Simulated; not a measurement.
`C[BH][SnH2][Cl]` + `[GaH3]` → `C[BH][SnH2][GaH2]` + HCl at 700 K and 1 bar (formal exchange of groups at the Sn–Cl bond).

Calculated with an electronic-structure code (gas phase, PBE0-D4/def2-TZVP geometries, no zero-point term in ΔE). CCSD(T)/CBS adds triple-zeta CCSD(T) − MP2 to the extrapolated MP2 energy (def2 sets, frozen cores). This one scheme is used for every species. def2 core potentials past Kr. For Ga, Sn outer-core shells are correlated without core-valence functions, which leaves a few kJ/mol of doubt a bond. Scalar relativity is left out up to krypton. Each species was taken in one conformer, which may not be the lowest.

```
            species  CCSD(T)/CBS energy (Eh)  H − E (kJ/mol)  S (J/(mol·K))
  `C[BH][SnH2][Cl]`               -740.27747           244.6          494.5
           `[GaH3]`              -1925.70545            80.8          262.3
`C[BH][SnH2][GaH2]`              -2205.59006           293.1          562.2
                HCl               -460.38127            38.4          211.8
```

H − E and S are ideal-gas, rigid-rotor, harmonic terms from PBE0-D4/def2-TZVP, for one conformer and one mirror image of each species. 1 Eh = 2625.50 kJ/mol, R = 8.31446 J/(mol·K).

Question: By hand: ΔE, ΔH, ΔS and ΔG.

Answer: ΔE = (-2205.59006) + (-460.38127) − (-740.27747) − (-1925.70545) = 0.01159 Eh = 30.4 kJ/mol. Δ(H − E) = 293.1 + 38.4 − 244.6 − 80.8 = 6.1, so ΔH = 36.5 kJ/mol. ΔS = 562.2 + 211.8 − 494.5 − 262.3 = 17.2 J/(mol·K). ΔG = 36.5 − 700 × (17.2)/1000 = 24.5 kJ/mol.

Question: By hand: the equilibrium constant, and the temperature at which ΔG would vanish if ΔH and ΔS stayed fixed.

Answer: log₁₀ K = −ΔG/(RT ln 10) = -1.8. ΔG = 0 at ΔH/ΔS = 2122 K, though so small a ΔS makes that figure unsure.

ΔH outweighs TΔS. A doubt of 5 kJ/mol in ΔE shifts log₁₀ K by 0.4 here. Other conformers and mirror images would add mixing entropy, several J/(mol·K) or more a flexible species. Modes under 60 cm⁻¹, often nearly free rotors, make the harmonic entropy too high. These are equilibria of isolated gas molecules and say nothing of rates. Largest T1 diagnostic: 0.014 (customary marks: 0.02 for closed shells, 0.045 for open ones).

Wall times of runs on species here (2 to 12 atoms): PBE0-D4/def2-TZVP relaxation (4 runs), 0.65 to 90 s each on 2 to 4 threads, plus one NVIDIA H100 GPU for one of the runs; PBE0-D4/def2-TZVP vibrational analysis (4 runs), 1.5 s to 3.1 min each on 2 to 4 threads, plus one NVIDIA H100 GPU for one of the runs. They ran on AMD EPYC 7R13 or Intel Xeon 6975P-C (where recorded). Some hosts and some GPUs were shared with other jobs. The program was a development build.
